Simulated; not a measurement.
Program: an electronic-structure code. Geometries: PBE0-D4/def2-TZVP. ΔE: electronic, gas phase. CBS: MP2 limit from def2 TZ/QZ plus the TZ coupled-cluster correction, frozen cores. This one scheme is used for every species. Functionals use def2-TZVPP. B3LYP here is the variant with VWN-RPA as its local correlation; programs differ in this. One conformer a species, not always the lowest.

Consider the ligand exchange at the Si–N bond: `N[SiH2]CF` + CH₃OH → `CO[SiH2]CF` + NH₃.

```csv
level,ΔE (kcal/mol),difference from CCSD(T)/CBS
PBE-D4,-10.1,1.0
r2SCAN-D4,-11.0,0.1
PBE0-D4,-10.1,1.0
ωB97X-V,-10.9,0.2
ωB97M-V,-10.9,0.2
B2PLYP,-11.2,-0.1
B3LYP,-10.7,0.4
HF/def2-TZVPP,-11.4,-0.3
SCS-MP2/def2-TZVPP,-11.5,-0.4
CCSD/def2-TZVPP,-11.2,-0.1
CCSD(T)/def2-TZVPP,-11.3,-0.2
HF/def2-QZVPP,-11.5,-0.4
MP2/def2-QZVPP,-11.3,-0.2
SCS-MP2/def2-QZVPP,-11.4,-0.3
HF/CBS(def2),-11.5,-0.4
CCSD/CBS(def2),-11.0,0.1
CCSD(T)/CBS,-11.1,0
```

Largest T1 diagnostic among the species: 0.011.

The D4 term adds −0.7 kcal/mol with B3LYP and −0.5 kcal/mol with PBE0; it sums over pairs of atoms, weighted by their polarisabilities, and B3LYP, whose exchange is more repulsive, gets the larger term.

CCSD(T)/CBS has its own doubt, a few kJ/mol and more with outer-core shells, so smaller differences from it don't rank the levels.

Wall-clock times of runs on species here (4 to 12 atoms): PBE-D4/def2-TZVPP single point (4 runs), 1.1 to 2.7 s each; CCSD(T)/def2-TZVPP single point (4 runs), 1.6 s to 2.5 min each. They ran on 2 to 4 threads of AMD EPYC 7R13 or Arm Neoverse V2 (where recorded). Some hosts were shared with other jobs. The program was a development build.
